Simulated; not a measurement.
Results at the PBE0-D4/def2-TZVP geometry: LUMO energy (PBE0/def2-TZVPP) 0.05 eV; LUMO energy (ωB97M-V/def2-TZVPP) 1.63 eV; size of the dipole moment (B3LYP/def2-TZVPP) 2.10 D.

Each molecule was computed in one conformer, which needn't be the lowest.

(1) Which molecule gave them?
A. `N[SiH](O)BO`
B. `OB1C=C1[SiH3]`
C. `CC(C)(F)F`
D. `[SiH3]N[SiH]1CO1`

## Answers

(1) D. The others give `CC(C)(F)F`: 1.21, 2.60, 2.33; `N[SiH](O)BO`: -0.98, 0.94, 2.84; `OB1C=C1[SiH3]`: -0.79, 1.35, 1.03.

B3LYP here is the variant with VWN-RPA as its local correlation; programs differ in this.

Wall times of runs on species here: PBE0-D4/def2-TZVP vibrational analysis (2 runs), 1.8 to 3.8 min each. They ran on 2 to 4 threads of Arm Neoverse V2. Shared hosts; development build.
